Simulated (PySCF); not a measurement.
A species of formula C7H13BO2 has this rotational fingerprint, computed with PBE0-D3(BJ)/def2-SVP geometry optimisation, gas phase in PySCF 2.14.0:

- Rotational constants: A = 3296, B = 712.2, C = 653.2 MHz
- Dipole components: |μa| = 0.10 D, |μb| = 1.22 D, |μc| = 0.14 D
- Inertial defect: -89.27 u·Å²
- κ: -0.96

Question: Which candidate fits, each taken in the one conformer that was computed?
A. `[CH3:1][CH2:2][C@:3]12[CH2:4][C@:5]([B:6]([OH:7])[OH:8])([CH2:9]1)[CH2:10]2` with C1–C2–C3–C4 -179°, C4–C5–B6–O7 -164°, C5–B6–O7–H -179°, C5–B6–O8–H -2°
B. `[CH2:1]=[CH:2][C@@H:3]1[CH2:4][CH2:5][C@H:6]([B:7]([OH:8])[OH:9])[CH2:10]1` with C1–C2–C3–C4 -119°, C5–C6–B7–O8 150°, C6–B7–O8–H 177°, C6–B7–O9–H -177°, C2–C3–C4–C5 -149°, C3–C4–C5–C6 -2°, C4–C5–C6–B7 149°, C5–C6–C10–C3 -42°
C. `[CH3:1][CH2:2][CH2:3][CH2:4][B@H-:5]1[O:6][CH:7]=[CH:8][CH:9]=[O+:10]1` with C1–C2–C3–C4 180°, C2–C3–C4–B5 180°, C3–C4–B5–O6 -58°, C4–B5–O6–C7 101°, B5–O6–C7–C8 8°, C7–C8–C9–O10 -5°, C4–B5–O10–C9 -101°

Answer: A. It is CC[C@]12C[C@](B(O)O)(C1)C2, a near-prolate asymmetric top, point group C1. The candidates at the same level (rigid rotor, commonest isotopes):

```
                    SMILES  A (MHz)  B (MHz)  C (MHz)  μa (D)  μb (D)  μc (D)  Δ (u·Å²)  point group                        rotor
C=C[C@@H]1CC[C@H](B(O)O)C1     2847    647.3    592.1    2.88    0.52    0.98   -104.71           C1  near-prolate asymmetric top
    CCCC[B@H-]1OC=CC=[O+]1     2188    745.0    709.8    1.44    3.75    0.04   -197.36           Cs  near-prolate asymmetric top
CC[C@]12C[C@](B(O)O)(C1)C2     3296    712.2    653.2    0.10    1.22    0.14    -89.27           C1  near-prolate asymmetric top
```

`C=C[C@@H]1CC[C@H](B(O)O)C1` has A 14 % too low; `CCCC[B@H-]1OC=CC=[O+]1` has A 34 % too low. No structure here is proved a minimum.

Run times: 3 timed runs behind this (PBE0-D3(BJ)/def2-SVP geometry optimisation; inputs of 23 atoms) needed 2.8 to 6.5 min of wall time each, on one thread of Arm Neoverse V2 (where recorded). Some hosts were shared with other jobs, which can slow a run.
